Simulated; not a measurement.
Reactions of CH4F2Ge, SMILES `[CH3][GeH]([F])[F]`.

Isolated molecules relaxed with PBE0-D4/def2-TZVP; ΔE leaves out vibrations. CCSD(T)/CBS adds triple-zeta CCSD(T) − MP2 to the extrapolated MP2 energy (def2 sets, frozen cores). This one scheme is used for every species. Double bonds are as drawn, so ΔE can hold a change between cis and trans. DFT in def2-TZVPP. def2 core potentials past Kr. For Br, Ga, Ge, Mg, Sn outer-core shells are correlated without core-valence functions, which leaves a few kJ/mol of doubt a bond. Scalar relativity is left out up to krypton. Each species was taken in one conformer, which may not be the lowest.

```tsv
reaction	PBE0-D4 (eV)	CCSD(T)/CBS(def2) (eV)
`[CH3][GeH]([F])[F]` + `N#[C][GaH][F]` → `[CH3][Ge]([F])([F])[C]#N` + `[F][GaH2]`	0.26	0.30
`[CH3][GeH]([F])[F]` + `N#[C][GaH][Cl]` → `N#[C][GeH]([F])[F]` + `[CH3][GaH][Cl]`	0.45	0.46
`[CH3][GeH]([F])[F]` + `[OH][Sn]([OH])([OH])[F]` → `[F][GeH]([F])[F]` + `[CH3][Sn]([OH])([OH])[OH]`	-0.10	-0.08
`[CH3][GeH]([F])[F]` + `C[S][Mg][OH]` → `C[S][Ge]([CH3])([F])[F]` + `[OH][MgH]`	0.55	0.61
`[CH3][GeH]([F])[F]` + H–F → `[F][GeH]([F])[F]` + CH₄	-0.66	-0.63
`[CH3][GeH]([F])[F]` + HCl → `[CH3][GeH]([F])[Cl]` + H–F	-0.13	-0.10
`[CH3][GeH]([F])[F]` + `[CH3][SnH3]` → `[F][GeH2][F]` + `C[CH2][SnH3]`	0.63	0.66
`[CH3][GeH]([F])[F]` + `[F][SnH]([Cl])[Br]` → `[CH3][GeH2][F]` + `[F][Sn]([F])([Cl])[Br]`	0.44	0.39
`[CH3][GeH]([F])[F]` + `C[S][Mg][F]` → `C[S][GeH]([F])[F]` + `[CH3][Mg][F]`	0.76	0.79
`[CH3][GeH]([F])[F]` + `C/[C]([GeH3])=C\F` → `[CH3][Ge]([CH3])([F])[F]` + `F/C=[CH]/[GeH3]`	-0.39	-0.43
```

Largest T1 diagnostic: 0.015, for `N#[C][GaH][F]`.

Wall times of runs on species here (2 to 12 atoms): PBE0-D4/def2-TZVPP single point (29 runs), 0.15 to 12 s each on 2 to 4 threads, plus one NVIDIA H100 GPU for one of the runs; PBE0-D4/def2-TZVP vibrational analysis (26 runs), 1.2 s to 6.7 min each on 2 to 4 threads, plus one NVIDIA H100 GPU for one of the runs. They ran on various AMD EPYC, Arm Neoverse and Intel Xeon processors (where recorded). Some hosts and some GPUs were shared, so the times are rough. The program was a development build.
